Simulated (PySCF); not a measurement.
H3AlCl3N, charge -1, doublet, at the geometry of the source list (a state made from the parent by changing its charge; the spin is typed, not shown lowest) (in this run its highest filled SCF level lies above zero, so its values depend strongly on the basis, on diffuse functions most of all); HF/6-31G in PySCF.

This input is right and runs as meant.

Input for PySCF:
```python
from pyscf import gto, scf

mol = gto.M(
    atom='''
Al   -0.049600    0.741200    0.802800
Cl    1.948400    1.192900    0.934500
Cl   -0.860100   -0.442400    2.271000
Cl   -1.279600    2.107900   -0.109700
N     0.047900   -0.716300   -0.775800
H    -0.640000   -0.513700   -1.497500
H    -0.135900   -1.650400   -0.416900
H     0.968800   -0.719200   -1.208400
''',
    basis='6-31g',
    charge=-1,
    spin=1,
    verbose=4,
)

mf = scf.UHF(mol)
mf.kernel()
```

It converges to -1676.59835 Eh.

Edit:
```diff
     atom='''
-Al   -0.049600    0.741200    0.802800
-Cl    1.948400    1.192900    0.934500
-Cl   -0.860100   -0.442400    2.271000
-Cl   -1.279600    2.107900   -0.109700
-N     0.047900   -0.716300   -0.775800
-H    -0.640000   -0.513700   -1.497500
-H    -0.135900   -1.650400   -0.416900
-H     0.968800   -0.719200   -1.208400
+Al   -0.04960000    0.74120000    0.80280000
+Cl    0.54980000    0.87671000    0.84231000
+Cl   -0.86010000   -0.44240000    2.27100000
+Cl   -1.27960000    2.10790000   -0.10970000
+N     0.04790000   -0.71630000   -0.77580000
+H    -0.64000000   -0.51370000   -1.49750000
+H    -0.13590000   -1.65040000   -0.41690000
+H     0.96880000   -0.71920000   -1.20840000
 ''',
```

**Question.** What does the program do after this edit?

**Answer.** Atom 2 was placed far too close to atom 1. The run ends without an error, but with the wrong result: -1663.64821 Eh against -1676.59835 Eh for the correct input (12.95 Eh). Signs: nuclear repulsion 608.04 Eh in place of 425.54 Eh.

Edit:
```diff
 mf = scf.UHF(mol)
+mf.max_cycle = 2
 mf.kernel()
```

**Question.** What does the program do after this edit?

**Answer.** max_cycle is too small for the SCF. The run doesn't converge: `SCF not converged.`.

Edit:
```diff
 mf = scf.UHF(mol)
+mf.max_cycles = 200
+mf.conv_tol = 1e-2
 mf.kernel()
```

**Question.** What happens when this is run?

**Answer.** mf.max_cycles is no attribute (max_cycle is), and conv_tol is loose. The run ends without an error, but with the wrong result: -1676.59771 Eh against -1676.59835 Eh for the correct input (0.401 kcal/mol).

Edit:
```diff
     atom='''
-Al   -0.049600    0.741200    0.802800
-Cl    1.948400    1.192900    0.934500
-Cl   -0.860100   -0.442400    2.271000
-Cl   -1.279600    2.107900   -0.109700
-N     0.047900   -0.716300   -0.775800
-H    -0.640000   -0.513700   -1.497500
-H    -0.135900   -1.650400   -0.416900
-H     0.968800   -0.719200   -1.208400
+Al   -0.04960000    0.74120000
+Cl    1.94840000    1.19290000    0.93450000
+Cl   -0.86010000   -0.44240000    2.27100000
+Cl   -1.27960000    2.10790000   -0.10970000
+N     0.04790000   -0.71630000   -0.77580000
+H    -0.64000000   -0.51370000   -1.49750000
+H    -0.13590000   -1.65040000   -0.41690000
+H     0.96880000   -0.71920000   -1.20840000
 ''',
```

**Question.** Predict the outcome of the edited job.

**Answer.** The z coordinate of atom 1 was lost. The program stops before any SCF cycle: `ValueError: Zmatrix format error at L1 Cl    1.94840000    1.19290000    0.93450000`.
